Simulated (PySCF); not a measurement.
All values below come from PBE0-D3(BJ)/def2-TZVP (PySCF).

```python
import json, numpy as np
from pyscf import gto, dft
from fastk import lowrank_exchange
atoms = """
B     -0.841438     0.014346     0.008927
Si     0.893445    -0.629520    -0.563070
Cl     2.603055     0.209149     0.199771
H     -0.842073     0.901540     0.808217
H     -1.812990    -0.495514    -0.453845
"""
def scf(charge, spin, dm0=None):
    mol = gto.M(atom=atoms, basis='def2-tzvp', ecp={}, charge=charge, spin=spin, verbose=4, max_memory=1680)
    mf = dft.KS(mol, xc='pbe0').density_fit(auxbasis="def2-universal-jkfit")
    mf.disp = 'd3bj'
    mf.grids.level = 3
    mf.conv_tol = 1e-8
    mf.max_cycle = 60
    mf.kernel(dm0)
    if not mf.converged:
        mf = mf.newton().run(mf.mo_coeff, mf.mo_occ).undo_soscf()
    return mf
mf = scf(0, 2)
lowrank_exchange(mf)  # same exchange matrices as the stock routine, built faster for response steps
mo, _, stable, _ = mf.stability(return_status=True)
if not stable:
    mf.kernel(mf.make_rdm1(mo, mf.mo_occ))
e, occ = np.ravel(mf.mo_energy), np.ravel(mf.mo_occ)
ev = 27.211386245988
occupied, empty = np.sort(e[occ > 0]) * ev, np.sort(e[occ == 0]) * ev
print("highest occupied levels (eV):", np.round(occupied[-6:], 3))
print("lowest empty levels (eV):", np.round(empty[:6], 3))
res = dict(converged=bool(mf.converged), energy=mf.e_tot, dispersion=float(mf.get_dispersion()) if mf.do_disp() else 0.0, nlc=bool(mf.do_nlc()), nao=mf.mol.nao, cycles=mf.cycles,
           occupied=occupied[-8:].tolist(), empty=empty[:8].tolist(), dipole=mf.dip_moment().tolist(), s2=float(mf.spin_square()[0]),
           mulliken=mf.mulliken_pop(verbose=3)[1].tolist(), meta_lowdin=mf.mulliken_meta(verbose=3)[1].tolist())
res["spin_pop"] = mf.mulliken_spin_pop(verbose=3)[1].tolist()
json.dump(res, open("result.json", "w"))
```

Output (fastk is a local helper that only speeds up exchange builds; the second block of atomic charges is the meta-Löwdin one):

```
nuclear repulsion = 108.224286820375
number of shells = 45
number of NR pGTOs = 188
number of NR cGTOs = 117
basis = def2-tzvp
ecp = {}

******** <class 'pyscf.df.df_jk.DFUKS'> ********
method = DFUKS
initial guess = minao
damping factor = 0
level_shift factor = 0
DIIS = <class 'pyscf.scf.diis.CDIIS'>
diis_start_cycle = 1
diis_space = 8
diis_damp = 0
SCF conv_tol = 1e-08
SCF conv_tol_grad = None
SCF max_cycles = 60
direct_scf = False
number electrons alpha = 20  beta = 18
XC library pyscf.dft.libxc version 7.1.2
    S. Lehtola, C. Steigemann, M. J. T. Oliveira, and M. A. L. Marques,  SoftwareX 7, 1–5 (2018)
XC functionals = pbe0
    C. Adamo and V. Barone,  J. Chem. Phys. 110, 6158 (1999)
    M. Ernzerhof and G. E. Scuseria,  J. Chem. Phys. 110, 5029 (1999)
radial grids:
    Treutler-Ahlrichs [JCP 102, 346 (1995); DOI:10.1063/1.469408] (M4) radial grids

becke partition: Becke, JCP 88, 2547 (1988); DOI:10.1063/1.454033
grids dens level: 3
symmetrized grids: False
small_rho_cutoff = 0
tot grids = 71728
******** <class 'pyscf.df.df.DF'> ********
auxbasis = def2-universal-jkfit
Calc dispersion correction with DFTD3.
Parameters: xc=pbe0, version=d3bj, atm=False
init E= -775.473760329042
  alpha nocc = 20  HOMO = -0.191915280741222  LUMO = -0.0593137230306375
  beta  nocc = 18  HOMO = -0.371433315298437  LUMO = -0.193638638521091

WARN: HOMO -0.191915280741222 >= LUMO -0.193638638521091

cycle= 1 E= -775.372626159608  delta_E= 0.101  |g|= 0.229  |ddm|= 1.27
  alpha nocc = 20  HOMO = -0.240258333099561  LUMO = -0.000303723885853236
  beta  nocc = 18  HOMO = -0.313815817440489  LUMO = -0.156985673921205
  HOMO = -0.2402583331  LUMO = -0.156985673921  gap/eV = 2.26596
cycle= 2 E= -775.350013284364  delta_E= 0.0226  |g|= 0.298  |ddm|= 0.599
  alpha nocc = 20  HOMO = -0.235189211269608  LUMO = -0.00411133870045637
  beta  nocc = 18  HOMO = -0.344730502113612  LUMO = -0.129154561549617
  HOMO = -0.23518921127  LUMO = -0.12915456155  gap/eV = 2.88535
cycle= 3 E= -775.411235008008  delta_E= -0.0612  |g|= 0.0243  |ddm|= 0.332
  alpha nocc = 20  HOMO = -0.238342273951417  LUMO = -0.00500815535898584
  beta  nocc = 18  HOMO = -0.347163051805571  LUMO = -0.12802257426386
  HOMO = -0.238342273951  LUMO = -0.128022574264  gap/eV = 3.00195
cycle= 4 E= -775.411668980242  delta_E= -0.000434  |g|= 0.0105  |ddm|= 0.034
  alpha nocc = 20  HOMO = -0.237851177955043  LUMO = -0.00339962826221043
  beta  nocc = 18  HOMO = -0.346136933335852  LUMO = -0.125313698082358
  HOMO = -0.237851177955  LUMO = -0.125313698082  gap/eV = 3.06230
cycle= 5 E= -775.411773872729  delta_E= -0.000105  |g|= 0.00296  |ddm|= 0.0152
  alpha nocc = 20  HOMO = -0.238213287363183  LUMO = -0.00352914131989773
  beta  nocc = 18  HOMO = -0.34642494713033  LUMO = -0.124818480759326
  HOMO = -0.238213287363  LUMO = -0.124818480759  gap/eV = 3.08563
cycle= 6 E= -775.411793919831  delta_E= -2e-05  |g|= 0.00144  |ddm|= 0.00814
  alpha nocc = 20  HOMO = -0.237903813690186  LUMO = -0.00327446422052269
  beta  nocc = 18  HOMO = -0.346275888755933  LUMO = -0.124501279682723
  HOMO = -0.23790381369  LUMO = -0.124501279683  gap/eV = 3.08584
cycle= 7 E= -775.411798172955  delta_E= -4.25e-06  |g|= 0.00102  |ddm|= 0.0037
  alpha nocc = 20  HOMO = -0.237928154720842  LUMO = -0.00332921688805134
  beta  nocc = 18  HOMO = -0.346336825550586  LUMO = -0.124375924786481
  HOMO = -0.237928154721  LUMO = -0.124375924786  gap/eV = 3.08991
cycle= 8 E= -775.411800219148  delta_E= -2.05e-06  |g|= 0.00029  |ddm|= 0.00322
  alpha nocc = 20  HOMO = -0.237936755553087  LUMO = -0.00333620646697038
  beta  nocc = 18  HOMO = -0.346367480166673  LUMO = -0.124380143151752
  HOMO = -0.237936755553  LUMO = -0.124380143152  gap/eV = 3.09003
cycle= 9 E= -775.411800399226  delta_E= -1.8e-07  |g|= 0.00011  |ddm|= 0.000959
  alpha nocc = 20  HOMO = -0.237922414574592  LUMO = -0.00333072281449891
  beta  nocc = 18  HOMO = -0.346353840474485  LUMO = -0.12436386335231
  HOMO = -0.237922414575  LUMO = -0.124363863352  gap/eV = 3.09009
cycle= 10 E= -775.411800418287  delta_E= -1.91e-08  |g|= 3.5e-05  |ddm|= 0.000328
  alpha nocc = 20  HOMO = -0.23792258098655  LUMO = -0.00333129823614138
  beta  nocc = 18  HOMO = -0.346354085426859  LUMO = -0.12436374016742
  HOMO = -0.237922580987  LUMO = -0.124363740167  gap/eV = 3.09009
cycle= 11 E= -775.411800419779  delta_E= -1.49e-09  |g|= 1.65e-05  |ddm|= 7.46e-05
  alpha nocc = 20  HOMO = -0.23792201337582  LUMO = -0.00333190665880134
  beta  nocc = 18  HOMO = -0.346354450669434  LUMO = -0.124362227248377
  HOMO = -0.237922013376  LUMO = -0.124362227248  gap/eV = 3.09012
Extra cycle  E= -775.411800419883  delta_E= -1.04e-10  |g|= 1.54e-05  |ddm|= 3.03e-05
converged SCF energy = -775.411800419883  <S^2> = 2.0046797  2S+1 = 3.0031182
uhf_internal: lowest eigs of H = [0.20271668 0.24030903 0.30113622]
<class 'pyscf.df.df_jk.DFUKS'> wavefunction is stable in the internal stability analysis
highest occupied levels (eV): [-10.053  -9.905  -9.885  -9.425  -7.064  -6.474]
lowest empty levels (eV): [-3.384 -3.215 -1.634 -0.14  -0.091  0.445]
Calc dispersion correction with DFTD3.
Parameters: xc=pbe0, version=d3bj, atm=False
Dipole moment(X, Y, Z, Debye):  0.10147, -0.54165, -0.48747
 ** Mulliken atomic charges   ( Nelec_alpha | Nelec_beta ) **
charge of  0B =     -0.14785  (     2.87368      2.27417 )
charge of  1Si =      0.23876  (     7.52506      6.23618 )
charge of  2Cl =     -0.18347  (     8.64952      8.53395 )
charge of  3H =      0.05083  (     0.48388      0.46529 )
charge of  4H =      0.04172  (     0.46787      0.49041 )
 ** Mulliken pop alpha/beta on meta-lowdin orthogonal AOs **
 ** Mulliken atomic charges   ( Nelec_alpha | Nelec_beta ) **
charge of  0B =     -0.35085  (     2.95046      2.40040 )
charge of  1Si =      0.47026  (     7.42463      6.10512 )
charge of  2Cl =     -0.22482  (     8.67830      8.54652 )
charge of  3H =      0.05482  (     0.48175      0.46342 )
charge of  4H =      0.05059  (     0.46486      0.48454 )
 ** Mulliken Spin Density (per atom)  **
spin density of  0 B =      0.59951
spin density of  1 Si =      1.28888
spin density of  2 Cl =      0.11556
spin density of  3 H =      0.01859
spin density of  4 H =     -0.02254
```

Cost: roughly 60 core-seconds.
